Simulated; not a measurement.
PBE against PBE0 for [F3Si]+. Each level is taken at its own relaxed geometries (where no basis is named, def2-TZVP; DFT functionals carry a dispersion term only where D3 is named).

The structure compared is the lowest at PBE0 among those that both levels reach and that pass the checks made (modes over 15 cm⁻¹, clear bonding, no singlet with degenerate open orbitals and, where defined, T1 under 0.022 for singlets or 0.03 for open shells and <S²> within 0.1 of the pure value). Its geometry at PBE0:

```xyz
4

F      1.5171    -0.0120     0.0318
Si     0.0001     0.0000     0.0000
F     -0.7479     1.3200    -0.0198
F     -0.7691    -1.3079    -0.0120
```
Charge +1, spin multiplicity 1.

| quantity | PBE | r2SCAN | B3LYP (VWN5) | PBE0 |
|---|---|---|---|---|
| mean F–Si bond of the singlet (Å) | ? | 1.520 | 1.523 | 1.517 |
| highest mode of the singlet (cm⁻¹) | ? | 1198 | 1186 | 1204 |
| harmonic zero-point energy of the singlet (kcal/mol) | ? | 6.02 | 5.98 | 6.06 |

Problem. Estimate the withheld PBE values from the levels shown.

Solution. 
- mean F–Si bond of the singlet (Å), PBE: 1.536
- highest mode of the singlet (cm⁻¹), PBE: 1145
- harmonic zero-point energy of the singlet (kcal/mol), PBE: 5.76

PBE − PBE0: mean F–Si bond of the singlet (Å) +0.019; highest mode of the singlet (cm⁻¹) -59; harmonic zero-point energy of the singlet (kcal/mol) -0.30.

Singlets are unrestricted at PBE, r2SCAN, B3LYP (VWN5), PBE0. Only some starts were tried; other isomers or loose complexes may lie lower. Multiplicity 3 is left out (unconverged or unlike at the two levels, or too high above the lowest end found). Modes are matched by rank, not by symmetry. 

PBE0 is itself an approximate functional, so these are differences between two approximations. Differences are taken before rounding.
Bonds are judged by distance (1.2 times the sum of covalent radii, 1.32 for bridging hydrogen, 1.5 where pieces are held stiffly; atoms across a flat four-ring of two O, N, S or halogen bridges, and doubly bridged s-block atoms, are not joined).
